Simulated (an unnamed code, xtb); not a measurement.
One start relaxed at several levels (xtb for GFN2-xTB, else the unnamed code in def2-TZVP; the unnamed code runs restricted): Be2Cl4, start arrangement: three ligands on one centre, atom Be1.

```xyz
6

Be    -0.1290    -0.5167    -0.1277
Be     0.4643     0.7410     1.1961
Cl    -0.4364     0.4085    -1.8511
Cl    -1.8192    -1.3671     0.4556
Cl     1.2409    -1.9223    -0.3885
Cl     0.6794     2.6568     0.7155
```
Charge 0, spin multiplicity 1.

Bonds are judged by distance (1.2 times the sum of covalent radii, 1.32 for bridging hydrogen, 1.5 where pieces are held stiffly; atoms across a flat four-ring of two O, N, S or halogen bridges, and doubly bridged s-block atoms, are not joined).

```
level        first stationary point  lowering from it (kcal/mol)                                                                                                             final structure  point group  Be–Cl bonds (Å)  lowest mode (cm⁻¹)  rough cost (core-s, shared machine)
-----------  ----------------------  ---------------------------  --------------------------------------------------------------------------------------------------------------------------  -----------  ---------------  ------------------  -----------------------------------
GFN2-xTB                    minimum                          0.0  three-dimensional, 7 bonds (1 Be with 3 neighbours, 1 Be with 4 neighbours, 1 Cl with 1 neighbour, 3 Cl with 2 neighbours)          C3v   1.789 to 2.213                  66                                    -
PBE0-D3(BJ)                 minimum                          0.0                                                                                                                  (withheld)   (withheld)       (withheld)                  36                                  300
```

Question: Estimate the withheld PBE0-D3(BJ) entries.

Answer: 
- PBE0-D3(BJ), final structure: planar, 6 bonds (2 Be with 3 neighbours, 2 Cl with 1 neighbour, 2 Cl with 2 neighbours)
- PBE0-D3(BJ), point group: D2h
- PBE0-D3(BJ), Be–Cl bonds (Å): 1.824 to 1.996

GFN2-xTB: Another start of this set ends 24.4 kcal/mol lower at this level (planar, 6 bonds (2 Be with 3 neighbours, 2 Cl with 1 neighbour, 2 Cl with 2 neighbours); D2h).
